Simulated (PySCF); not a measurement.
## From a computed spectrum to the compound

A species of 3 atoms with charge 3 has these harmonic modes (PBE0, small Gaussian bases with core potentials, PySCF 2.14.0):

| cm⁻¹ | km/mol | symmetry |
| --- | --- | --- |
| 271 | 0.1 | π |
| 271 | 0.1 | π |
| 276 | 8.6 | σ+ |
| 2418 | 3.0 | σ+ |

Question: Which species is it, and in which structure?

Answer: [Yb(CO)]3+ (singlet in the valence; each metal's 4f electrons, 13 of them, lie in its core potential, out of spins and levels):
```xyz
3

Yb    0.0000    0.0000   -0.4339
C     0.0000    0.0000    2.0614
O     0.0000    0.0000    3.1720
```
Ideal gas at 298.15 K and 1 bar: S = 275.6 J/(mol K), Cp = 50.7 J/(mol K), H − H(0 K) = 12.3 kJ/mol (rigid rotor, harmonic modes, spin degeneracy alone, that of the 4f electrons in the core included). An lcecp potential fixes the number of 4f electrons, so in runs with it no electron can move into or out of that shell.
 The answer isn't unique; the calculation gave this one.
